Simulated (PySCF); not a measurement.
Al(F)2(Me)(SH2) (CH₅AlF₂S), SMILES S.[CH3][Al]([F])[F] (of its parts, which are bonded in the computed structure), neutral, multiplicity 1.

The structure is a stationary point at B3LYP-D3(BJ)/def2-SVP. The structure was generated by enumeration; whether it is a known compound was not checked.

Two levels are set side by side: TDDFT-PBE/def2-SVPD (PySCF) and TDDFT-ωB97X/def2-SVPD (PySCF). Vertical, same geometry. The lowest singlet is HOMO→LUMO 100 % with PBE and HOMO→LUMO+1 47 %, HOMO−1→LUMO+1 47 % with the other functional; states are paired by order. Differences are taken from unrounded values.

| quantity | TDDFT-ωB97X | TDDFT-PBE | TDDFT-PBE minus TDDFT-ωB97X |
|---|---|---|---|
| lowest singlet excitation (eV) | 6.92 | 5.53 | -1.39 |
| lowest triplet excitation (TDA) (eV) | 6.53 | 5.44 | -1.09 |
| first bright state (f over 0.05) (eV) | 7.69 | 6.90 | -0.79 |
| its oscillator strength | 0.10 | 0.07 | -0.03 |

Functionals without exact exchange tend to place singlet excitations lower, as here. Differences between two approximate levels are no errors against the true value.

Rough cost on one machine, each run with all the roots and properties that it gave: TDDFT-ωB97X against TDDFT-PBE about 20 times.
